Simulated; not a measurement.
Reactions of AlClH$_{3}$In, SMILES `[AlH2][InH][Cl]`.

Computed with an electronic-structure code on PBE0-D4/def2-TZVP structures; ΔE is electronic, products minus reactants. CBS: MP2 limit from def2 TZ/QZ plus the TZ coupled-cluster correction, frozen cores. This one scheme is used for every species. def2 core potentials past Kr. For Ge, In, Se, Sn outer-core shells are correlated without core-valence functions, which leaves a few kJ/mol of doubt a bond. Scalar relativity is left out up to krypton. Each species was taken in one conformer, which may not be the lowest.

```json
{"reaction": "`[AlH2][InH][Cl]` + `[CH3][SnH2][CH3]` → `[Cl][InH2]` + `[CH3][SnH]([CH3])[AlH2]`", "CCSD(T)/CBS(def2) (kcal/mol)": "3.6"}
{"reaction": "`[AlH2][InH][Cl]` + `C[SiH](N)Cl` → `C[SiH](Cl)[NH][AlH2]` + `[Cl][InH2]`", "CCSD(T)/CBS(def2) (kcal/mol)": "?"}
{"reaction": "`[AlH2][InH][Cl]` + `[CH3][Al]([OH])[F]` → `[F][InH][Cl]` + `[CH3][Al]([OH])[AlH2]`", "CCSD(T)/CBS(def2) (kcal/mol)": "45.1"}
{"reaction": "`[AlH2][InH][Cl]` + `C[C](=N)[GeH3]` → `C[C](=N)[InH][Cl]` + `[AlH2][GeH3]`", "CCSD(T)/CBS(def2) (kcal/mol)": "?"}
{"reaction": "`[AlH2][InH][Cl]` + `C=[CH][GeH3]` → `C=[CH][AlH2]` + `[Cl][InH][GeH3]`", "CCSD(T)/CBS(def2) (kcal/mol)": "-6.1"}
{"reaction": "`[AlH2][InH][Cl]` + NH₃ → `[NH2][InH][Cl]` + `[AlH3]`", "CCSD(T)/CBS(def2) (kcal/mol)": "?"}
{"reaction": "`[AlH2][InH][Cl]` + CH₃NH₂ → `C[NH][AlH2]` + `[Cl][InH2]`", "CCSD(T)/CBS(def2) (kcal/mol)": "-10.8"}
{"reaction": "`[AlH2][InH][Cl]` + `C[SeH]` → `C[Se][InH][Cl]` + `[AlH3]`", "CCSD(T)/CBS(def2) (kcal/mol)": "-14.8"}
{"reaction": "`[AlH2][InH][Cl]` + `[SiH3][SeH]` → `[AlH2][Se][SiH3]` + `[Cl][InH2]`", "CCSD(T)/CBS(def2) (kcal/mol)": "-19.5"}
{"reaction": "`[AlH2][InH][Cl]` + `CO[SiH2][AlH2]` → `[AlH2][O][SiH2][AlH2]` + `[CH3][InH][Cl]`", "CCSD(T)/CBS(def2) (kcal/mol)": "-46.9"}
```

Fill in the missing values. (Estimate.)

Computed: `[AlH2][InH][Cl]` + `C[SiH](N)Cl` → `C[SiH](Cl)[NH][AlH2]` + `[Cl][InH2]`: -12.9 kcal/mol; `[AlH2][InH][Cl]` + `C[C](=N)[GeH3]` → `C[C](=N)[InH][Cl]` + `[AlH2][GeH3]`: +4.9 kcal/mol; `[AlH2][InH][Cl]` + NH₃ → `[NH2][InH][Cl]` + `[AlH3]`: +9.2 kcal/mol.

Largest T1 diagnostic: 0.015, for `[F][InH][Cl]`.

Wall times of runs on species here (4 to 13 atoms): PBE0-D4/def2-TZVP relaxation (27 runs), 1.1 s to 3.6 min each on 2 to 4 threads, plus one NVIDIA H100 GPU for one of the runs; PBE0-D4/def2-TZVP vibrational analysis (24 runs), 5.5 s to 3.5 min each on 2 to 4 threads, plus one NVIDIA H100 GPU for one of the runs. They ran on various AMD EPYC, Arm Neoverse and Intel Xeon processors (where recorded). Some hosts and some GPUs were shared, and the program was a development build.
